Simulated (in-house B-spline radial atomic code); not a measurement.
What moves the levels of neutral moscovium ([Rn] 5f14 6d10 7s2 7p3)? Level of theory: Dirac-Hartree-Fock, average of configuration, Fermi nucleus of rms radius 6.10357 fm; calculated with a B-spline radial code for spherical atoms.

Baseline run (computed): total energy -50948.3102 hartree, 1s1/2 at -7607.722 hartree, 7p3/2 at -5.8653 eV with <r> = 3.609 bohr.

Scaling the speed of light c (a factor of 100 is close to the non-relativistic limit):

```
c/c0  ΔE (hartree)  7p3/2 level (eV)  7p3/2 <r> (bohr)
0.95       -1426.3          -5.65194             3.671
0.98       -516.81          -5.78381             3.631
1.02        459.28           -5.9416              3.59
 1.2        3061.5          -6.42919             3.498
 100        7367.2          -7.30458             3.424
```

Changing the nucleus:

```tsv
nucleus	ΔE (eV)
Gaussian nucleus of rms radius 6.10357 fm	-71.4
uniform spherical nucleus of rms radius 6.10357 fm	12.8
Gaussian nucleus of rms radius 0.01 fm	-6570
Fermi nucleus of rms radius 5.9815 fm	-138
Fermi nucleus of rms radius 6.2256 fm	138
```

A larger nucleus binds the electrons less, roughly as the density at the nucleus times the change of the nuclear <r²>. At equal rms radius the shape enters only through higher moments. A radius of 0.01 fm is nearly a point.

Q: The nuclear charge is raised by 0.1. What does the Hellmann-Feynman theorem predict for the energy, and what is found?

A: dE/dZ ≈ -Σ<1/r>, which is -1246.57 at the start and -1249.2 at the end; their mean times 0.1 is -124.79 hartree, and the two runs differ by -124.67 hartree. The gap comes from the finite nucleus, inside which the potential is weaker than 1/r.

Run times: 12 timed runs behind this took 1.1 to 3.7 s of wall time each (median 2 s), on one thread (processor not recorded).
